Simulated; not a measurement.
Gas-phase electronic energies from the program, PBE0-D4/def2-TZVP geometries. CCSD(T)/CBS is the MP2 limit (def2-TZVPP, def2-QZVPP) plus CCSD(T) − MP2 in def2-TZVPP, frozen cores. This one scheme is used for every species. Functionals use def2-TZVPP. B3LYP here is the variant with VWN-RPA as its local correlation; programs differ in this. One conformer a species, not always the lowest.

Reaction (ligand exchange at the Si–N bond): `CS[SiH](N)[SiH3]` + H–F → `CS[SiH](F)[SiH3]` + NH₃

`CS[SiH](N)[SiH3]`:

Z-matrix (Å, degrees):
```
C
S 1 1.816
H 1 1.089 2 111.0
H 1 1.089 2 110.4 3 122.2
H 1 1.090 2 107.0 3 -119.0
Si 2 2.128 1 100.5 3 -75.6
Si 6 2.344 2 112.1 1 62.0
N 6 1.717 2 110.2 1 -57.3
H 6 1.492 2 101.4 1 179.5
H 7 1.489 6 110.7 2 -46.5
H 7 1.491 6 111.4 2 -166.3
H 7 1.487 6 109.8 2 73.4
H 8 1.008 6 121.0 2 -59.3
H 8 1.007 6 120.8 2 150.8
```

H–F:

```xyz
2

F     0.421   -0.160   -0.094
H    -0.421    0.160    0.094
```

`CS[SiH](F)[SiH3]`:

```xyz
12

C     2.317   -0.793   -0.761
S     0.629   -1.279   -0.291
Si   -0.169    0.569    0.337
F     0.440    1.038    1.750
Si   -2.486    0.291    0.521
H     2.299    0.037   -1.466
H     2.901   -0.527    0.119
H     2.771   -1.659   -1.241
H     0.244    1.623   -0.628
H    -3.085    1.459    1.220
H    -2.792   -0.947    1.283
H    -3.069    0.188   -0.843
```

NH₃:

Z-matrix (Å, degrees):
```
N
H 1 1.013
H 1 1.013 2 107.1
H 1 1.013 2 107.1 3 -114.5
```

Q: Is it downhill or uphill in electronic energy at CCSD(T)/CBS, and by how much? (Best estimate.)

A: The calculation gave: Downhill: ΔE = -79.2 kJ/mol.

Q: What do these levels give: PBE-D4, PBE0-D4, B3LYP-D4, ωB97M-V, PBE, PBE0, B3LYP, HF/def2-TZVPP, HF/def2-QZVPP, MP2/def2-QZVPP, HF/CBS(def2), MP2/CBS(def2)? (Best estimate.)

A: Computed: PBE-D4 -78.3, PBE0-D4 -76.2, B3LYP-D4 -83.4, ωB97M-V -82.9, PBE -85.0, PBE0 -82.2, B3LYP -93.9, HF/def2-TZVPP -97.4, HF/def2-QZVPP -98.9, MP2/def2-QZVPP -76.4, HF/CBS(def2) -99.1, MP2/CBS(def2) -75.5 kJ/mol.

Largest T1 diagnostic among the species: 0.012.

The D4 term adds +10.5 kJ/mol with B3LYP and +6.0 kJ/mol with PBE0; it sums over pairs of atoms, weighted by their polarisabilities, and B3LYP, whose exchange is more repulsive, gets the larger term. In def2-TZVPP, CCSD(T) changes the Hartree–Fock value by +17.4 kJ/mol (the triples alone add +2.3 kJ/mol) and MP2 changes it by +21.1 kJ/mol.

Wall times of runs on species here (2 to 14 atoms): B97M-V/def2-TZVPP single point (2 runs), 0.45 to 1.2 s each on 2 threads; B3LYP-D4/def2-TZVPP single point (4 runs), 0.25 to 11 s each on 2 to 4 threads, plus one NVIDIA H100 GPU for one of the runs; CCSD(T)/def2-TZVPP single point (4 runs), 0.25 s to 2.3 min each on 2 to 4 threads, plus one NVIDIA H100 GPU for one of the runs; MP2/def2-QZVPP single point (2 runs), 7 to 42 s each on 2 to 4 threads, plus one NVIDIA H100 GPU for one of the runs. They ran on AMD EPYC 7R13 or Intel Xeon Platinum 8488C (where recorded). Some hosts and some GPUs were shared with other jobs. The program was a development build.
